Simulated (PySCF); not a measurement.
The same groups moved round the core (cyclohexane boryl+boryl). Isolated molecules, 0 K electronic values unless said otherwise. One relaxed conformer stands for each flexible species; it need not be the lowest. Strings in code marks are SMILES.

Computed with PBE-D3(BJ)/def2-TZVP // B3LYP-D3(BJ)/def2-SVP (PySCF). All candidates: neutral, multiplicity 1. Delta-SCF ions had no search for a lower state. Excitations are Tamm–Dancoff values on a coarser integration grid. The basis has no diffuse functions, so Rydberg states are missing or too high.

```
Item                                      Value
--------------------------------------  -------
vertical ionisation energy (Delta-SCF)  9.15 eV
HOMO–LUMO gap                           4.20 eV
S1 excitation (TDA)                     4.27 eV
```

Say which member has these values.
(A) `B[C@@H]1CCCC[C@H]1B`
(B) `B[C@@H]1CCC[C@H](B)C1`
(C) `B[C@H]1CC[C@H](B)CC1`
(D) `BC1(B)CCCCC1`

B, `B[C@@H]1CCC[C@H](B)C1`. The others give `B[C@H]1CC[C@H](B)CC1`: 9.36 eV, 4.60 eV, 4.72 eV; `BC1(B)CCCCC1`: 9.34 eV, 3.30 eV, 3.66 eV; `B[C@@H]1CCCC[C@H]1B`: 9.29 eV, 4.30 eV, 4.44 eV
